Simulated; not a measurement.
H9Si4, charge +1, singlet, at a GFN2-xTB geometry (a state made from the parent by changing its charge); PBE/6-31G run with an electronic-structure code.

Here is a job for the program.
Input:
```yaml
crystal:
  periodic: [false, false, false]
  atoms:
    - {symbol: Si, position_ang: [2.83461385, 1.25195353, 0.15657898]}
    - {symbol: Si, position_ang: [0.53900013, 1.02013921, -0.26201316]}
    - {symbol: Si, position_ang: [-0.49651089, -1.04956433, 0.29799464]}
    - {symbol: Si, position_ang: [-2.78636479, -1.18456901, -0.18558529]}
    - {symbol: H, position_ang: [3.97886366, 0.89278979, -0.69174894]}
    - {symbol: H, position_ang: [3.52868290, 1.70097586, 1.37080181]}
    - {symbol: H, position_ang: [0.06035323, 2.22265767, 0.45077226]}
    - {symbol: H, position_ang: [0.53083379, 1.40513357, -1.68862991]}
    - {symbol: H, position_ang: [0.39831523, -1.99542199, -0.39136990]}
    - {symbol: H, position_ang: [-0.09362012, -1.18085375, 1.70887554]}
    - {symbol: H, position_ang: [-3.46366779, -0.17295302, 0.62514616]}
    - {symbol: H, position_ang: [-2.94569849, -0.87637514, -1.60702807]}
    - {symbol: H, position_ang: [-3.26439882, -2.52738476, 0.12552856]}
basis:
  gaussian:
    orbitals: 6-31G
hamiltonian:
  xc: pbe
total_charge: 1
accuracy: high
```

Q: Predict the main parts of the log of this run.

A: 
```
Functional definition: PBE
1739 factors; integrals over basis functions are off by at most 2.3e-8 eV
mean field evaluation 1: about -31624.6485 eV, gradient 2.0e1 eV
mean field evaluation 2: about -31602.4342 eV, gradient 5.7e1 eV
mean field evaluation 4: about -31626.8989 eV, gradient 2.9e0 eV
mean field evaluation 8: about -31626.9163 eV, gradient 2.2e-1 eV
mean field evaluation 16: about -31626.9166 eV, gradient 5.1e-6 eV
mean field -31626.91662319 eV, -1162.2677484080 hartree, gradient 8.0e-8 eV, S^2 0.000000; 0 other end points of the search recorded, 0 dependent functions left out
reference -31626.91662833 eV, -1162.2677485972 hartree; 32, 32 occupied and 38, 38 virtual orbitals, 1739 factors
Total energy: -31626.91662833 eV, -1162.2677485972 hartree
```
